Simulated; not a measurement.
Reactions of CH7ClOSi2, SMILES `C[SiH2]O[SiH2]Cl`.

Calculated with an electronic-structure code (gas phase, PBE0-D4/def2-TZVP geometries, no zero-point term in ΔE). CCSD(T)/CBS is the MP2 limit (def2-TZVPP, def2-QZVPP) plus CCSD(T) − MP2 in def2-TZVPP, frozen cores. This one scheme is used for every species. Functionals use def2-TZVPP. Each species was taken in one conformer, which may not be the lowest.

```csv
reaction,MP2/CBS(def2) (kJ/mol),B2PLYP (kJ/mol),HF/CBS(def2) (kJ/mol),PBE0-D4 (kJ/mol)
`C[SiH2]O[SiH2]Cl` + `CO[SiH2]S` → `CO[SiH2]S[SiH2]Cl` + `C[SiH2]O`,48,61,85,43
`C[SiH2]O[SiH2]Cl` + `BNCC` → `BN(CC)[SiH2]Cl` + `C[SiH2]O`,73,82,97,75
`C[SiH2]O[SiH2]Cl` + H–F → `F[SiH2]Cl` + `C[SiH2]O`,-10,-21,-21,-13
`C[SiH2]O[SiH2]Cl` + `F[SiH]1C=C1` → `C[SiH2]O[SiH2]F` + `Cl[SiH]1C=C1`,-7,-7,-7,-5
`C[SiH2]O[SiH2]Cl` + `CC[SiH](F)[SiH3]` → `C[SiH2][SiH](F)[SiH3]` + `CCO[SiH2]Cl`,208,193,207,177
`C[SiH2]O[SiH2]Cl` + `C=CN[SiH3]` → `C=CN([SiH3])[SiH2]Cl` + `C[SiH2]O`,66,78,100,68
`C[SiH2]O[SiH2]Cl` + `C=C[Si](Cl)(Cl)Cl` → `Cl[SiH2]/C=C\[Si](Cl)(Cl)Cl` + `C[SiH2]O`,134,140,167,125
```

Task: Give the CCSD(T)/CBS values in the same order. (Estimate.)

Result: The calculation gave: 53, 76, -12, -6, 196, 68, 135 kJ/mol.

Largest T1 diagnostic: 0.012, for `C[SiH2][SiH](F)[SiH3]`.

Wall-clock times of runs on species here: PBE0-D4/def2-TZVP vibrational analysis (13 runs), 1.2 s to 5.6 min each. They ran on 2 to 4 threads of various AMD EPYC, Arm Neoverse and Intel Xeon processors (where recorded), plus one NVIDIA H100 GPU for 2 of the runs. Some shared hosts and GPUs; development build.
